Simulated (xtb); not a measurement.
xtb input (GFN1-xTB):

```bash
xtb mol.xyz --gfn 1 --opt tight --chrg 1 --uhf 0
```
mol.xyz:
```
2

Ca    -0.00000000    -0.00000000    -1.07099997
Cl     0.00000000     0.00000000     1.25999996
```

Output:

```
           -------------------------------------------------
          |                Calculation Setup                |
           -------------------------------------------------

           -------------------------------------------------
          |                 G F N 1 - x T B                 |
           -------------------------------------------------

        Reference                      10.1021/acs.jctc.7b00118
      * Hamiltonian:
        H0-scaling (s, p, d)           1.850000    2.250000    2.000000
        zeta-weighting                 0.000000
      * Dispersion:
        s8                             2.400000
        a1                             0.630000
        a2                             5.000000
        s9                             0.000000
      * Repulsion:
        kExp                           1.500000
        rExp                           1.000000
      * Coulomb:
        alpha                          2.000000
        third order                    atomic
        anisotropic                    false
      * Halogen bond correction:
        rad-scale                      1.300000
        damping                        0.440000

          ...................................................
          :                      SETUP                      :
          :.................................................:
          :  # basis functions                  20          :
          :  # atomic orbitals                  18          :
          :  # shells                            6          :
          :  # electrons                         8          :
          :  # halogen bonds                     0          :
          :  max. iterations                   250          :
          :  Hamiltonian                  GFN1-xTB          :
          :  restarted?                      false          :
          :  GBSA solvation                  false          :
          :  PC potential                    false          :
          :  electronic temp.          300.0000000     K    :
          :  accuracy                    1.0000000          :
          :  -> integral cutoff          0.2500000E+02      :
          :  -> integral neglect         0.1000000E-07      :
          :  -> SCF convergence          0.1000000E-05 Eh   :
          :  -> wf. convergence          0.2000000E-04 e    :
          :  Broyden damping             0.4000000          :
          :  net charge                          1          :
          :  unpaired electrons                  0          :
          ...................................................

 iter      E             dE          RMSdq      gap      omega  full diag
   1     -4.2726328 -0.427263E+01  0.866E+00    1.78       0.0  T
   2     -4.4317212 -0.159088E+00  0.832E+00    5.37       1.0  T
   3     -4.4948036 -0.630825E-01  0.489E+00    3.85       1.0  T
   4     -3.7111160  0.783688E+00  0.194E+01    1.46       1.0  T
   5     -4.5005123 -0.789396E+00  0.296E+00    3.68       1.0  T
   6     -4.5144043 -0.138920E-01  0.135E+00    3.22       1.0  T
   7     -4.5148631 -0.458802E-03  0.126E+00    3.20       1.0  T
[...]
        18                          0.0139483               0.3796
      -------------------------------------------------------------
                  HL-Gap            0.1122792 Eh            3.0553 eV
             Fermi-level           -0.5633667 Eh          -15.3300 eV

 SCC (total)                   0 d,  0 h,  0 min,  0.001 sec
 SCC setup                      ...        0 min,  0.000 sec (  2.484%)
 Dispersion                     ...        0 min,  0.000 sec (  0.637%)
 classical contributions        ...        0 min,  0.000 sec (  0.184%)
 integral evaluation            ...        0 min,  0.000 sec ( 41.353%)
 iterations                     ...        0 min,  0.000 sec ( 13.493%)
 molecular gradient             ...        0 min,  0.000 sec ( 38.429%)
 printout                       ...        0 min,  0.000 sec (  2.953%)

         :::::::::::::::::::::::::::::::::::::::::::::::::::::
         ::                     SUMMARY                     ::
         :::::::::::::::::::::::::::::::::::::::::::::::::::::
         :: total energy              -4.508941556584 Eh    ::
         :: gradient norm              0.000371924340 Eh/a0 ::
         :: HOMO-LUMO gap              3.055271640571 eV    ::
         ::.................................................::
         :: SCC energy                -4.521943023788 Eh    ::
         :: -> electrostatic           0.105379090917 Eh    ::
         :: repulsion energy           0.013535737358 Eh    ::
         :: dispersion energy         -0.000534270154 Eh    ::
         :: halogen bond corr.         0.000000000000 Eh    ::
         :: add. restraining           0.000000000000 Eh    ::
         :: total charge               1.000000000000 e     ::
         :::::::::::::::::::::::::::::::::::::::::::::::::::::

           -------------------------------------------------
          |                Property Printout                |
           -------------------------------------------------

    * Orbital Energies and Occupations

         #    Occupation            Energy/Eh            Energy/eV
      -------------------------------------------------------------
         1        2.0000           -1.0584281             -28.8013
         2        2.0000           -0.6242574             -16.9869
         3        2.0000           -0.6195062             -16.8576
         4        2.0000           -0.6195062             -16.8576 (HOMO)
         5                         -0.5072271             -13.8024 (LUMO)
         6                         -0.3799476             -10.3389
         7                         -0.3799476             -10.3389
         8                         -0.3657054              -9.9513
         9                         -0.3556327              -9.6773
        10                         -0.3556327              -9.6773
        11                         -0.2811440              -7.6503
        12                         -0.2811440              -7.6503
        13                         -0.1898229              -5.1653
        14                         -0.1892162              -5.1488
        15                         -0.1892162              -5.1488
       ...                                ...                  ...
        18                          0.0139483               0.3796
      -------------------------------------------------------------
                  HL-Gap            0.1122792 Eh            3.0553 eV
             Fermi-level           -0.5633667 Eh          -15.3300 eV

  Mulliken/CM5 charges         n(s)   n(p)   n(d)
     1Ca    1.07761  1.21523   0.384  0.205  0.334
     2Cl   -0.07761 -0.21523   1.902  5.177 -0.002

Wiberg/Mayer (AO) data.
largest (>0.10) Wiberg bond orders for each atom

 ---------------------------------------------------------------------------
     #   Z sym  total        # sym  WBO       # sym  WBO       # sym  WBO
 ---------------------------------------------------------------------------
     1  20 Ca   1.583 --     2 Cl   1.583
     2  17 Cl   1.583 --     1 Ca   1.583
 ---------------------------------------------------------------------------

Topologies differ in total number of bonds
Writing topology from bond orders to xtbtopo.mol

 dipole moment from electron density (au)
     X       Y       Z
   0.0000   0.0000  -3.8780  total (Debye):    9.857

           -------------------------------------------------
          |                Geometry Summary                 |
           -------------------------------------------------

      molecular mass/u    :       75.5309601
   center of mass at/Å    :        0.0000000      -0.0000000       0.0246088
  moments of inertia/u·Å² :       -0.2566156E-55   0.9802766E+02   0.9802766E+02
rotational constants/cm⁻¹ :       -0.6569217E+57   0.1719681E+00   0.1719681E+00

 * 1 selected distances

     #   Z          #   Z                                           value/Å
     0   0          0   0                                         0.0000000 (max)

 * 0 distinct bonds (by element types)

   Z      Z             #   av. dist./Å        max./Å        min./Å

optimized geometry written to: xtbopt.xyz

           -------------------------------------------------
Note: The following floating-point exceptions are signalling: IEEE_DENORMAL
normal termination of xtb
          | TOTAL ENERGY               -4.508941556584 Eh   |
          | GRADIENT NORM               0.000371924340 Eh/α |
          | HOMO-LUMO GAP               3.055271640571 eV   |
           -------------------------------------------------

------------------------------------------------------------------------
------------------------------------------------------------------------
 total:
 SCF:
 ANC optimizer:
```
